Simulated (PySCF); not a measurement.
## From a computed spectrum to the compound

A species of 13 atoms with charge 0 has these harmonic modes (B3LYP, small Gaussian bases with core potentials, PySCF 2.14.0):

```tsv
cm⁻¹	km/mol	symmetry
11	0.1	e
11	0.1	e
19	0.5	a
83	7.2	a
110	0.3	e
110	0.3	e
345	0.6	a
357	5.0	e
357	5.0	e
402	70.3	e
402	70.3	e
408	14.1	a
449	58.9	a
484	52.6	e
484	52.6	e
1137	2.7	e
1137	2.7	e
1141	0.5	a
1406	1.4	a
1409	1.3	e
1409	1.3	e
1416	0.7	e
1416	0.7	e
1416	0.8	a
2963	19.1	e
2963	19.1	e
2966	0.0	a
3038	5.5	e
3038	5.5	e
3039	68.3	a
3058	0.0	a
3060	28.6	e
3060	28.6	e
```

(1) Which species is it, and in which structure?

## Answers

(1) Ho(CH3)3 (singlet in the valence; each metal's 4f electrons, 10 of them, lie in its core potential, out of spins and levels):
```xyz
13

Ho    0.0000    0.0000    0.1884
C     2.2134   -0.0051   -0.6560
H     2.2881    0.6789   -1.5253
H     2.9823    0.3372    0.0679
H     2.5358   -1.0036   -1.0099
C    -1.1023    1.9194   -0.6560
H    -1.7320    1.6421   -1.5253
H    -1.7832    2.4142    0.0679
H    -0.3988    2.6978   -1.0099
C    -1.1111   -1.9144   -0.6560
H    -0.5561   -2.3210   -1.5253
H    -1.1992   -2.7514    0.0679
H    -2.1370   -1.6942   -1.0099
```
Ideal gas at 298.15 K and 1 bar: S = 465.9 J/(mol K), Cp = 142.8 J/(mol K), H − H(0 K) = 30.3 kJ/mol (rigid rotor, harmonic modes, spin degeneracy alone, that of the 4f electrons in the core included; the modes under 60 cm⁻¹ make these uncertain). An lcecp potential fixes the number of 4f electrons, so in runs with it no electron can move into or out of that shell.
 The answer isn't unique; the calculation gave this one.

The PySCF run behind this (13 atoms in its input) took 2.6 min of wall time on 2 threads of Arm Neoverse V1. The host was shared with other jobs, which can slow a run.
